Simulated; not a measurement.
Start from `F[SiH2]O[SiH2]Cl` and change one atom or group to get `C#CO[SiH2]F`.

PBE0-D4/def2-TZVP geometries, multiplicity 1. Each molecule was computed in one conformer, which needn't be the lowest.

| property | `F[SiH2]O[SiH2]Cl` |
| --- | --- |
| HOMO–LUMO gap (B3LYP/def2-TZVPP) / eV | 8.76 |
| HOMO energy (B3LYP/def2-TZVPP) / eV | -8.80 |
| HOMO energy (ωB97M-V/def2-TZVPP) / eV | -11.28 |
| size of the dipole moment (B3LYP/def2-TZVPP) / D | 1.36 |
| HOMO energy (PBE/def2-TZVPP) / eV | -7.65 |
| zero-point energy (PBE0-D4/def2-TZVP) / kJ/mol | 117.4 |

(1) Give the same properties after the change, and the shifts. (Best estimate.)

Results:

(1) The calculation gave: 
| property | `C#CO[SiH2]F` | shift |
| --- | --- | --- |
| HOMO–LUMO gap (B3LYP/def2-TZVPP) / eV | 6.97 | -1.79 |
| HOMO energy (B3LYP/def2-TZVPP) / eV | -7.31 | 1.49 |
| HOMO energy (ωB97M-V/def2-TZVPP) / eV | -9.83 | 1.45 |
| size of the dipole moment (B3LYP/def2-TZVPP) / D | 1.59 | 0.23 |
| HOMO energy (PBE/def2-TZVPP) / eV | -6.26 | 1.39 |
| zero-point energy (PBE0-D4/def2-TZVP) / kJ/mol | 114.3 | -3.1 |

With PBE0 the HOMO rises by 1.49 eV and the LUMO falls by 0.26 eV, so the gap narrows by about 1.75 eV. PBE moves the HOMO by 1.39 eV and ωB97M-V by 1.45 eV. The zero-point energy changes by -3.1 kJ/mol with -3 modes. Dipoles are sizes alone; their direction can turn.

B3LYP here is the variant with VWN-RPA as its local correlation; programs differ in this.

Wall-clock times of runs on species here (8 to 9 atoms): PBE0-D4/def2-TZVPP single point (2 runs), 5 to 11 s each; B97M-V/def2-TZVPP single point (2 runs), 12 to 23 s each; PBE0-D4/def2-TZVP relaxation (2 runs), 2.4 to 2.6 min each; PBE0-D4/def2-TZVP vibrational analysis (2 runs), 3.2 to 4.3 min each. They ran on 2 to 4 threads of Arm Neoverse N1 or Intel Xeon at 2.5 GHz. The hosts were shared with other jobs. The program was a development build.
